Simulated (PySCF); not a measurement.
# Spin-orbit coupling and the second ionisation energy along the halogens

Two-component X2C-1e calculated with PySCF 2.14: MP2 on generalised Hartree-Fock spinors (GMP2), with spin-orbit coupling off and on (screened by Boettger's factors); no Breit or QED terms. Values in eV; the references (NIST) lie between the lowest levels. Elements whose determinants are no pure J levels are left out.

```json
{"element": "F (x2c-QZVPPall-2c, 1s2 frozen)", "configurations": "[He] 2s2 2p4 → [He] 2s2 2p3", "spin-free": "34.727", "with spin-orbit": "34.749", "shift": "0.022", "reference": "34.971"}
{"element": "Cl (x2c-QZVPPall-2c, [Ne] frozen)", "configurations": "[Ne] 3s2 3p4 → [Ne] 3s2 3p3", "spin-free": "23.485", "with spin-orbit": "23.529", "shift": "0.045", "reference": "23.814"}
{"element": "Br (x2c-QZVPPall-2c, [Ne] frozen)", "configurations": "[Ar] 3d10 4s2 4p4 → [Ar] 3d10 4s2 4p3", "spin-free": "21.179", "with spin-orbit": "21.358", "shift": "0.180", "reference": "21.591"}
{"element": "I (x2c-QZVPPall-2c, [Ar] 3d10 frozen)", "configurations": "[Kr] 4d10 5s2 5p4 → [Kr] 4d10 5s2 5p3", "spin-free": "18.576", "with spin-orbit": "18.896", "shift": "0.320", "reference": "19.131"}
{"element": "At (x2c-TZVPPall-2c, [Kr] 4d10 4f14 frozen)", "configurations": "[Xe] 4f14 5d10 6s2 6p4 → [Xe] 4f14 5d10 6s2 6p3", "spin-free": "17.409", "with spin-orbit": "17.588", "shift": "0.179", "reference": "17.88 ± 0.02 (s)"}
```

The largest shift is at I, 0.320 eV, where spin-orbit coupling lowers the species with more electrons by more than the one with fewer (starting occupations 5p1/2^2 5p3/2^2 and 5p1/2^2 5p3/2^1).

What remains against the references is mostly the basis and correlation beyond MP2. References marked (s) are semi-empirical, (t) theoretical.
